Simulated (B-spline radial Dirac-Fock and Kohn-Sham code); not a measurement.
These are calculated numbers from a radial atomic solver; the model is relativistic Hartree-Fock (Dirac-Fock) wave functions, averaged over the configuration.

**Question.** This computed X-ray form factor belongs to an atom or ion in its tabulated ground configuration. Which?

| sin θ/λ (Å⁻¹) | f₀ |
| --- | --- |
| 0.1 | 24.904 |
| 0.15 | 24.784 |
| 0.3 | 24.152 |
| 0.35 | 23.856 |
| 0.8 | 19.771 |
| 0.9 | 18.655 |
| 1 | 17.520 |
| 1.6 | 11.377 |
| 6 | 2.314 |

**Answer.** Ba³¹⁺, with 25 electrons in [Ar] 3d7. f₀ tends to the number of electrons as s goes to zero, which the first rows give only roughly, and the rate of fall reflects the nuclear charge, 56.

**Question.** This computed X-ray form factor belongs to an atom or ion in its tabulated ground configuration. Which?

```
sin θ/λ (Å⁻¹)      f₀
         0.15  21.655
          0.2  21.393
          0.3  20.668
         0.45  19.170
          0.6  17.343
            1  12.281
          2.5   5.063
            5   1.861
            6   1.423
```

**Answer.** Tc²¹⁺, with 22 electrons in [Ar] 3d4. f₀ tends to the number of electrons as s goes to zero, which the first rows give only roughly, and the rate of fall reflects the nuclear charge, 43.

**Question.** This computed X-ray form factor belongs to an atom or ion in its tabulated ground configuration. Which?

| sin θ/λ (Å⁻¹) | f₀ |
| --- | --- |
| 0.08 | 22.987 |
| 0.1 | 22.979 |
| 0.16 | 22.947 |
| 0.18 | 22.933 |
| 0.22 | 22.900 |
| 0.26 | 22.860 |
| 0.97 | 21.160 |
| 1.14 | 20.515 |
| 1.88 | 17.093 |

**Answer.** Cm⁷³⁺, with 23 electrons in [Ar] 3d5. f₀ tends to the number of electrons as s goes to zero, which the first rows give only roughly, and the rate of fall reflects the nuclear charge, 96.

**Question.** This computed X-ray form factor belongs to an atom or ion in its tabulated ground configuration. Which?

| sin θ/λ (Å⁻¹) | f₀ |
| --- | --- |
| 0.25 | 10.644 |
| 0.35 | 8.829 |
| 0.7 | 5.908 |
| 1.4 | 2.403 |
| 2 | 1.502 |
| 3 | 1.069 |
| 3.5 | 0.916 |
| 4 | 0.773 |
| 5 | 0.536 |

**Answer.** Cl⁺, with 16 electrons in [Ne] 3s2 3p4. f₀ tends to the number of electrons as s goes to zero, which the first rows give only roughly, and the rate of fall reflects the nuclear charge, 17.

**Question.** This computed X-ray form factor belongs to an atom or ion in its tabulated ground configuration. Which?

```
sin θ/λ (Å⁻¹)      f₀
         0.05  19.943
          0.1  19.775
          0.6  13.941
          0.8  11.219
          0.9  10.074
          1.1   8.297
          1.2   7.644
            2   5.061
            3   2.999
```

**Answer.** Br¹⁵⁺, with 20 electrons in [Ar] 3d2. f₀ tends to the number of electrons as s goes to zero, which the first rows give only roughly, and the rate of fall reflects the nuclear charge, 35.
